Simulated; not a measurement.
Q: The mean radii <r> (bohr) of the occupied orbitals of an atom or ion are listed with their occupations. All-electron calculation, Dirac Kohn-Sham, PBEsol, spin-unpolarised, spherical densities, finite nucleus; Fermi nuclear charge, rms radius of each element as measured or else 0.836 A^(1/3) + 0.57 fm. Program: a radial shooting solver on a logarithmic mesh with Libxc functionals.

| orbital | occ. | <r> |
|---|---|---|
| 1s1/2 | 2 | 0.01241 |
| 2s1/2 | 2 | 0.05118 |
| 2p1/2 | 2 | 0.04101 |
| 2p3/2 | 4 | 0.05209 |
| 3s1/2 | 2 | 0.1337 |
| 3p1/2 | 2 | 0.1250 |
| 3p3/2 | 4 | 0.1448 |
| 3d3/2 | 4 | 0.1244 |
| 3d5/2 | 6 | 0.1301 |
| 4s1/2 | 2 | 0.2888 |
| 4p1/2 | 2 | 0.2859 |
| 4p3/2 | 4 | 0.3241 |
| 4d3/2 | 4 | 0.3183 |
| 4d5/2 | 6 | 0.3293 |
| 4f5/2 | 6 | 0.3131 |
| 4f7/2 | 8 | 0.3185 |
| 5s1/2 | 2 | 0.5898 |
| 5p1/2 | 2 | 0.6083 |
| 5p3/2 | 4 | 0.6885 |
| 5d3/2 | 4 | 0.7550 |
| 5d5/2 | 6 | 0.7823 |
| 6s1/2 | 2 | 1.275 |
| 6p1/2 | 2 | 1.398 |
| 6p3/2 | 4 | 1.613 |
| 5f5/2 | 6 | 1.072 |
| 5f7/2 | 2 | 1.098 |

Name the element and its charge. Open shells, if any, fill j = l - 1/2 first.

A: Z = 98, californium, charge +4: Cf4+ in [Rn] 5f8. The 1s radius gives Z: for a bare nucleus <r> = (2 gamma + 1)/(2Z) with gamma = sqrt(1 - (Z/c)^2), 0.01223 bohr for Z = 98, and screening makes it slightly larger (0.01241 here). The occupations add up to 94, and the charge is Z minus that.

Run time: the run behind this took 0.19 s of wall time on one thread (processor not recorded).
